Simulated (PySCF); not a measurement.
Run record: geometry optimisation, `C[P+](C)(C)[S-]->[Au][OH]` (Au(SPMe3)(OH)).

Computed with PBE0-D3(BJ)/def2-SVP geometry optimisation, gas phase, def2 core potentials past Kr (PySCF 2.14.0). Start geometry: GFN2-xTB. A driver script takes a list of jobs; this job's settings line and coordinates (Å) are shown.

Input:
```
{"job": {"xc": "PBE0", "basis": "def2-SVP", "d3": "d3bj", "grid": 1, "maxiter": 30, "shake": 0.03, "kind": "geom"}, "charge": 0, "multiplicity": 1}
Au     0.855620    -1.675750    -1.693190
S      0.749270    -2.137920     0.509160
P     -0.013770    -0.266320     0.486190
C     -1.474420     0.058680    -0.286210
C     -0.283090     0.076640     2.247300
C      1.145180     1.118060     0.002400
H     -1.981720     0.955860     0.136480
H     -2.181130    -0.780180    -0.081470
H     -1.446360     0.165540    -1.295360
H     -0.700560     1.085010     2.448540
H     -0.994330    -0.662710     2.687190
H      0.683220     0.011460     2.843890
H      1.092630     1.202750    -1.107130
H      2.110380     0.893080     0.397610
H      0.790240     2.007410     0.442480
O      0.656490    -0.724280    -3.483850
H      0.963800    -1.327920    -4.193770
```

Output:
```
step   0  E = -1070.01161761  max force = 0.086445
step   1  E = -1070.03599264  max force = 0.022112
step   2  E = -1070.03945736  max force = 0.010562
step   3  E = -1070.04142806  max force = 0.009118
step   4  E = -1070.04264362  max force = 0.011124
step   5  E = -1070.04361734  max force = 0.007101
step   6  E = -1070.04405544  max force = 0.002792
step   7  E = -1070.04421939  max force = 0.002278
step   8  E = -1070.04429806  max force = 0.002328
step   9  E = -1070.04436176  max force = 0.001334
step  10  E = -1070.04441767  max force = 0.001026
step  11  E = -1070.04447675  max force = 0.001541
step  12  E = -1070.04453123  max force = 0.001199
step  13  E = -1070.04458816  max force = 0.001096
step  14  E = -1070.04467425  max force = 0.002007
step  15  E = -1070.04480043  max force = 0.004740
step  16  E = -1070.04494783  max force = 0.006841
step  17  E = -1070.04542424  max force = 0.004868
step  18  E = -1070.04589105  max force = 0.001930
step  19  E = -1070.04597983  max force = 0.001777
step  20  E = -1070.04601353  max force = 0.001489
step  21  E = -1070.04604543  max force = 0.001076
step  22  E = -1070.04605570  max force = 0.000420
optimisation converged
```

Energies in Eh; «max force» is the largest Cartesian gradient component in Eh/bohr.

Give the first gradient maximum in eV/Å.

With 1 Eh/bohr = 51.422 eV/Å, 4.445 eV/Å.

How much energy does the optimisation release, in kJ/mol?

E(step 0) − E(last step) = 0.034438 Eh, which is 90.4 kJ/mol.

Summary of the converged run: final energy -1070.04606 Eh after 22 steps; dipole 9.40 D.

Give the final coordinates.

0.352 Å rms from the input after alignment:
```
atom  x, y, z in Å
Au1    0.7569   -1.7416   -2.0512
S2     0.6206   -1.9990    0.2680
P3     0.0146   -0.1156    0.6256
C4    -1.5850    0.2805   -0.1249
C5    -0.1803    0.1205    2.4116
C6     1.1828    1.1455    0.0589
H7    -1.9058    1.2960    0.1524
H8    -2.3233   -0.4587    0.2161
H9    -1.4806    0.1942   -1.2159
H10   -0.5300    1.1388    2.6364
H11   -0.9046   -0.6140    2.7909
H12    0.7875   -0.0557    2.9022
H13    1.2924    1.0452   -1.0309
H14    2.1585    0.9557    0.5277
H15    0.8256    2.1531    0.3197
O16    1.0047   -1.4832   -3.9908
H17    0.2374   -1.8623   -4.4356
```

The run took 6.0 min wall on one thread, Arm Neoverse V2 (aarch64), no GPU, shared host with 32 logical CPUs at a one-minute load of 12, and the process peaked at 0.76 GiB of memory.
Labels such as C1 count atoms from 1, the log's own numbers from 0.
